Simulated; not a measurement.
Reactions of `OBC(F)[SiH3]`.

Gas-phase electronic energies from the program, PBE0-D4/def2-TZVP geometries. CBS: MP2 limit from def2 TZ/QZ plus the TZ coupled-cluster correction, frozen cores. This one scheme is used for every species, atoms too. DFT in def2-TZVPP. No spin–orbit coupling; open shells (•) take unrestricted orbitals. Spin–orbit coupling would lower the free atoms: a little for B, C, F, O, Si. Bonds to Ga are less sure, by a few kJ/mol each and by 10 to 20 or more in all where they break to atoms, as the def2 sets lack core-valence functions. Scalar relativity is left out up to krypton. One conformer a species, not always the lowest. Close contacts that the SMILES don't draw, and that count in the energies: Ga···O 2.21 Å in `OB[NH][GaH2]`.

```tsv
reaction	r2SCAN-D4 (kJ/mol)	ωB97M-V (kJ/mol)
`OBC(F)[SiH3]` → `OBCF` + `[SiH2]`	248	223
`OBC(F)[SiH3]` + `[CH3][Al]([SiH3])[Cl]` → `[CH3][Al]([SiH3])[SiH3]` + `OBC(F)Cl`	199	209
`OBC(F)[SiH3]` + H₂S → `OBS` + `FC[SiH3]`	-65	-59
`OBC(F)[SiH3]` + SiH₄ → `FC([SiH3])B[SiH3]` + H₂O	145	155
`OBC(F)[SiH3]` + H₂ → `BO` + `FC[SiH3]`	0	-5
`OBC(F)[SiH3]` → B• + C• + F• + 6 H• + O• + Si•	4000	4002
`OBC(F)[SiH3]` + H₂ → `BC(F)[SiH3]` + H₂O	120	119
`OBC(F)[SiH3]` → `[CH]F` + `OB[SiH3]`	434	415
`OBC(F)[SiH3]` → `OC([SiH3])BF`	-4	-2
`OBC(F)[SiH3]` + `[NH2][GaH2]` → `OB[NH][GaH2]` + `FC[SiH3]`	-89	-90
```

**Question.** Give the CCSD(T)/CBS values in the same order. (Estimate.)

**Answer.** Computed: 226, 204, -62, 148, -8, 3981, 115, 411, -5, -90 kJ/mol.

Largest T1 diagnostic: 0.018, for `[CH]F`.

Wall-clock times of runs on species here (2 to 13 atoms): PBE0-D4/def2-TZVPP single point (20 runs), 0.05 to 4.1 s each on 2 to 4 threads, plus one NVIDIA H100 GPU for one of the runs; PBE0-D4/def2-TZVP vibrational analysis (17 runs), 0.15 s to 2.4 min each on 2 to 4 threads, plus one NVIDIA H100 GPU for one of the runs. They ran on various AMD EPYC, Arm Neoverse and Intel Xeon processors (where recorded). Some hosts and some GPUs were shared, and the program was a development build.
